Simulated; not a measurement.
The radon ion Rn80+, configuration [He] 2s2 2p2 (the NIST ground configuration).

All-electron calculation, scalar-relativistic Kohn-Sham, BLYP, spin-polarised, spherical densities, finite nucleus; open shells are filled with parallel spins first (spin-orbit coupling, left out, can overturn this in heavy ions); Fermi nuclear charge, rms radius 5.6915 fm. Program: a radial shooting solver on a logarithmic mesh with Libxc functionals.

Energy parts (eV):
total: -328863.44
kinetic: 406499.89
electron-nucleus: -743877.29
Hartree: 11547.77
exchange-correlation: -3033.81

Orbitals (lengths in bohr, moments of r in powers of bohr; r(90%) holds 90 % of the orbital's charge):
orbital	occ.	eigenvalue (eV)	r(90%)
1s up	1	-108408.4	0.0276
1s down	1	-108361.8	0.0276
2s up	1	-26660.84	0.0952
2s down	1	-26575.49	0.0953
2p up	2	-24074.97	0.0904
2p down	0	-23977.85	0.0906
3s up	0	-11272.39	0.213
3s down	0	-11260.62	0.214
3p up	0	-10513.18	0.215
3p down	0	-10500.05	0.216

The highest occupied level is 2p up at -24075 eV. The density falls to 0.001 e/bohr^3 at r = 0.26 bohr.

Run time: the calculation behind this took 0.07 s (wall time) on one thread (processor not recorded).
